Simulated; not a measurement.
Species: U IV. Configuration: [Rn] 5f3. All-electron calculation, Dirac Kohn-Sham, LDA (Slater exchange, Perdew-Wang correlation), spin-unpolarised, spherical densities, finite nucleus; open shells fill j = l - 1/2 first; Fermi nuclear charge, rms radius 5.8571 fm. Program: a radial shooting solver on a logarithmic mesh with Libxc functionals. Some entries of the table are withheld. Estimate them.

orbital,occ.,eigenvalue (eV),<1/r> (bohr^-1),<r^2> (bohr^2)
1s1/2,2,-115583.1,122.3,0.0002625
2s1/2,2,-21608.50,30.94,0.003865
2p1/2,2,-20866.23,30.94,0.002659
2p3/2,4,-17043.50,22.78,0.003823
3s1/2,2,-5471.040,11.26,0.02500
3p1/2,2,-5127.375,11.18,0.02243
3p3/2,4,-4246.808,9.026,0.02855
3d3/2,4,-3691.524,8.932,0.02142
3d5/2,6,-3512.643,8.497,0.02305
4s1/2,2,-1409.467,4.830,0.1160
4p1/2,2,-1253.631,4.725,0.1156
4p3/2,4,-1023.810,3.980,0.1433
4d3/2,4,-772.5685,3.802,0.1427
4d5/2,6,-730.2709,3.648,0.1515
4f5/2,6,-399.7875,3.382,(1)
4f7/2,8,-388.7677,3.325,(2)
5s1/2,2,-330.7078,2.146,0.4988
5p1/2,2,-269.9135,2.036,0.5418
5p3/2,4,-215.2382,1.758,0.6731
5d3/2,4,(3),1.535,(4)
5d5/2,6,(5),1.477,(6)
6s1/2,2,-70.2145,0.9070,2.407
6p1/2,2,-52.4802,0.8070,2.985
6p3/2,4,-43.2621,0.6972,3.824
5f5/2,3,-26.0955,0.9454,2.384
5f7/2,0,-25.2220,0.9223,2.506

Answer. 
(1) 4f5/2 <r^2> (bohr^2): 0.1453
(2) 4f7/2 <r^2> (bohr^2): 0.1497
(3) 5d3/2 eigenvalue (eV): -125.7434
(4) 5d3/2 <r^2> (bohr^2): 0.8572
(5) 5d5/2 eigenvalue (eV): -117.6498
(6) 5d5/2 <r^2> (bohr^2): 0.9143

Cost: the calculation behind this took 0.19 s on one thread (processor not recorded).
